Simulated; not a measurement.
Results of a calculation; reference values are marked as such.
He+, 1 electrons, occupied as 1s1.

Level of theory: Dirac Kohn-Sham, PBE, spin-unpolarised, spherical densities, point nucleus (a radial shooting solver on a logarithmic mesh with Libxc functionals).

Energy parts (eV):
total: -51.760
kinetic: 51.371
electron-nucleus: -105.716
Hartree: 16.359
exchange-correlation: -13.774

Orbitals (lengths in bohr, moments of r in powers of bohr; r(max) is where P^2 peaks):
orbital  occ.  eigenvalue (eV)  <r^4>   <r^2>  r(max)
1s1/2       1         -39.1299  1.801  0.8306  0.5067

The highest occupied level is 1s1/2 at -39.130 eV. Summed over all electrons, <r^2> = 0.8306 bohr^2, which gives a Langevin (diamagnetic) susceptibility term of -0.658 x 10^-6 cm^3/mol. For comparison, the ionisation energy in NIST's Atomic Spectra Database is 54.418 eV (theoretical). In exact Kohn-Sham theory the highest level is minus the ionisation energy, but local and semilocal functionals leave it too shallow, through self-interaction and a potential that decays too fast; potentials with the right tail come closer. The density falls to 0.001 e/bohr^3 at r = 2.03 bohr.

Beside tabulated values, note that spin-unpolarised runs miss the spin-polarisation part of the exchange energy of open shells.

Timing: the calculation behind this needed 0.02 s on one thread (processor not recorded).
